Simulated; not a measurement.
Calculated with an electronic-structure code (gas phase, PBE0-D4/def2-TZVP geometries, no zero-point term in ΔE). CCSD(T)/CBS adds triple-zeta CCSD(T) − MP2 to the extrapolated MP2 energy (def2 sets, frozen cores). This one scheme is used for every species. DFT in def2-TZVPP. B3LYP here is the variant with VWN-RPA as its local correlation; programs differ in this. Elements past krypton have def2 core potentials. For Cd outer-core shells are correlated without core-valence functions, which leaves a few kJ/mol of doubt a bond. Each species was taken in one conformer, which may not be the lowest.

Reaction (ligand exchange at the Si–O bond): `[OH][Cd][O][SiH3]` + `C[SiH2]O` → `C[SiH2]O[SiH3]` + `[OH][Cd][OH]`

```json
{"level": "B3LYP-D4", "ΔE (kJ/mol)": "-2.4"}
{"level": "CAM-B3LYP-D4", "ΔE (kJ/mol)": "-0.6"}
{"level": "CAM-B3LYP", "ΔE (kJ/mol)": "0.6"}
{"level": "CCSD(T)/def2-SVP", "ΔE (kJ/mol)": "10.2"}
```

Problem. What does CCSD(T)/CBS give? (An estimate is asked.)

Solution. Computed: -0.4 kJ/mol. The listed levels differ from it by -2.0, -0.2, 1.0, 10.6 kJ/mol.

Largest T1 diagnostic among the species: 0.017.

Leaving LDA and LC-ωPBE aside and taking each functional with its dispersion term where it has one, the values, not all of them listed here, spread over 9.6 kJ/mol, from BLYP-D4 to PBE-QIDH. From BLYP to BHLYP (50 % exact exchange), in def2-TZVPP and without D4, ΔE moves by +5.0 kJ/mol.

CCSD(T)/CBS has its own doubt, a few kJ/mol and more with outer-core shells, so smaller differences from it don't rank the levels.

Wall times of runs on species here (5 to 12 atoms): PBE0-D4/def2-TZVPP single point (4 runs), 0.5 to 6.5 s each; BLYP-D4/def2-TZVPP single point (4 runs), 0.45 to 5.5 s each; CCSD(T)/def2-SVP single point (4 runs), 1.1 to 8 s each; PBE0-D4/def2-TZVP vibrational analysis (4 runs), 11 s to 6.1 min each. They ran on 2 to 4 threads of AMD EPYC 9R45 or Arm Neoverse V1 (where recorded). Some hosts were shared, and the program was a development build.
